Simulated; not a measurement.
Results at the PBE0-D4/def2-TZVP geometry: LUMO energy (PBE0/def2-TZVPP) 0.16 eV; LUMO energy (B3LYP/def2-TZVPP) -0.09 eV; HOMO energy (B3LYP/def2-TZVPP) -6.31 eV.

Problem. Which molecule gave them?
A. `C1SCSCS1`
B. `O=BB=O`
C. `Cc1ccon1`
D. `C1[C@H]2[C@@H]3[C@H]2[C@@H]2[C@H]1[C@H]32`

Solution. A. The others give `Cc1ccon1`: -0.26, -0.52, -7.47; `C1[C@H]2[C@@H]3[C@H]2[C@@H]2[C@H]1[C@H]32`: 1.56, 1.23, -6.16; `O=BB=O`: -2.44, -2.66, -10.71.

B3LYP here is the variant with VWN-RPA as its local correlation; programs differ in this.

Wall times of runs on species here: PBE0-D4/def2-TZVP vibrational analysis (4 runs), 12 s to 3.8 min each. They ran on 2 to 4 threads of AMD EPYC 7R13 or Arm Neoverse V1, plus one NVIDIA H100 GPU for 2 of the runs. Shared hosts and GPUs; development build.
